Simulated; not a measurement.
Reactions of C2H4FNOSi, SMILES `O[SiH]1C=C(F)N1`.

Program: an electronic-structure code. Geometries: PBE0-D4/def2-TZVP. ΔE: electronic, gas phase. CBS: MP2 limit from def2 TZ/QZ plus the TZ coupled-cluster correction, frozen cores. This one scheme is used for every species, atoms too. Functionals use def2-TZVPP. Open shells (•) are unrestricted, without spin–orbit coupling. Spin–orbit coupling would lower the free atoms: a little for C, F, O, Si. Elements past krypton have def2 core potentials. For In outer-core shells are correlated without core-valence functions, so the limit isn't a true one: a few kJ/mol of doubt a bond, and 10 to 20 or more in all where bonds break to atoms. Each species was taken in one conformer, which may not be the lowest.

```tsv
reaction	B2PLYP (kcal/mol)	ωB97X-V (kcal/mol)
`O[SiH]1C=C(F)N1` + H₂ → `FC1=C[SiH2]N1` + H₂O	22.9	22.8
`O[SiH]1C=C(F)N1` → 2 C• + F• + 4 H• + N• + O• + Si•	965.1	980.5
`O[SiH]1C=C(F)N1` → `N#COC(F)[SiH3]`	64.3	66.2
`O[SiH]1C=C(F)N1` → `N#CC(O)(F)[SiH3]`	49.5	51.4
`O[SiH]1C=C(F)N1` → `FC1N=C[SiH2]O1`	16.5	14.8
`O[SiH]1C=C(F)N1` → `OC(F)=C=N[SiH3]`	65.0	67.9
`O[SiH]1C=C(F)N1` + `[F][InH][F]` → `FC1=C[SiH2]N1` + `[OH][In]([F])[F]`	26.7	27.3
`O[SiH]1C=C(F)N1` → `C[SiH](F)N=C=O`	-63.8	-58.6
`O[SiH]1C=C(F)N1` → `FC1([SiH3])N=CO1`	70.6	67.0
```

Problem. Give the CCSD(T)/CBS values in the same order. (Best estimate.)

Solution. The calculation gave: 22.4, 975.6, 68.5, 52.0, 16.8, 70.1, 26.1, -58.1, 71.4 kcal/mol.

Largest T1 diagnostic: 0.018, for `[OH][In]([F])[F]`.

Wall times of runs on species here (2 to 10 atoms): PBE0-D4/def2-TZVPP single point (12 runs), 0.05 to 3.7 s each; wB97X-V/def2-TZVPP single point (12 runs), 0.15 to 11 s each; PBE0-D4/def2-TZVP vibrational analysis (8 runs), 0.15 s to 3.1 min each; CCSD(T)/def2-TZVPP single point (12 runs), 0.1 s to 4 min each. They ran on 2 to 4 threads of various AMD EPYC, Arm Neoverse and Intel Xeon processors (where recorded). Some hosts were shared with other jobs. The program was a development build.
